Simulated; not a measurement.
Computed with an electronic-structure code on PBE0-D4/def2-TZVP structures; ΔE is electronic, products minus reactants. CBS: MP2 limit from def2 TZ/QZ plus the TZ coupled-cluster correction, frozen cores. This one scheme is used for every species. DFT in def2-TZVPP. One conformer a species, not always the lowest.

Reaction (ligand exchange at a B–N bond): `CB(N)N` + H₂S → `CB(N)S` + NH₃

`CB(N)N`:

```xyz
11

C     0.326    1.335   -0.057
B    -0.063   -0.196    0.018
N     0.429   -0.996    1.078
N    -0.880   -0.764   -0.989
H    -0.441    1.939   -0.550
H     0.505    1.771    0.929
H     1.249    1.463   -0.633
H     0.253   -1.980    1.174
H     1.007   -0.619    1.805
H    -1.244   -0.221   -1.749
H    -1.141   -1.733   -1.027
```

H₂S:

Cartesian coordinates in Å:
```
S 0.581 0.213 -0.035
H -0.561 0.705 0.469
H -0.020 -0.918 -0.434
```

`CB(N)S`:

Z-matrix (Å, degrees):
```
C
B 1 1.572
H 1 1.094 2 111.1
H 1 1.093 2 112.6 3 -121.0
H 1 1.094 2 111.0 3 118.0
N 2 1.397 1 121.6 3 121.6
S 2 1.828 1 116.8 3 -58.4
H 6 1.005 2 124.6 1 179.9
H 6 1.005 2 121.6 1 -0.1
H 7 1.343 2 98.6 1 -179.9
```

NH₃:

```xyz
4

N    -0.085   -0.267   -0.030
H    -0.488    0.335   -0.736
H    -0.348    0.113    0.871
H     0.921   -0.182   -0.106
```

(1) Is it downhill or uphill in electronic energy at CCSD(T)/CBS, and by how much? (Estimate.)

(2) What do these levels give: PBE-D4, BLYP-D4, r2SCAN-D4, ωB97M-V, BLYP, MP2/def2-SVP? (An estimate is asked.)

Largest T1 diagnostic among the species: 0.011.

Results:

(1) Computed: Uphill: ΔE = +20.5 kJ/mol.

(2) Computed: PBE-D4 15.7, BLYP-D4 21.1, r2SCAN-D4 19.0, ωB97M-V 24.1, BLYP 24.9, MP2/def2-SVP 23.8 kJ/mol.

At CCSD(T), def2-SVP lies +5.3 kJ/mol from the extrapolated value and def2-TZVPP +0.9 kJ/mol. The D4 term adds −3.3 kJ/mol with B3LYP and −1.7 kJ/mol with PBE0; it sums over pairs of atoms, weighted by their polarisabilities, and B3LYP, whose exchange is more repulsive, gets the larger term.

B3LYP here is the variant with VWN-RPA as its local correlation; programs differ in this.

Wall times of runs on species here (3 to 11 atoms): BLYP-D4/def2-TZVPP single point (4 runs), 0.2 to 2 s each on 2 threads; PBE-D4/def2-TZVPP single point (4 runs), 0.2 to 2.5 s each on 2 threads; r2SCAN-D4/def2-TZVPP single point (4 runs), 0.45 to 3.8 s each on 2 threads; CCSD(T)/def2-TZVPP single point (4 runs), 0.3 to 62 s each on 2 threads, plus one NVIDIA H100 GPU for one of the runs; wB97M-V/def2-TZVPP single point (4 runs), 0.7 to 8.5 s each on 2 threads; PBE0-D4/def2-TZVP vibrational analysis (4 runs), 2.9 s to 2.3 min each on 2 threads. The processor was AMD EPYC 7R13 (where recorded). Some hosts and some GPUs were shared, and the program was a development build.
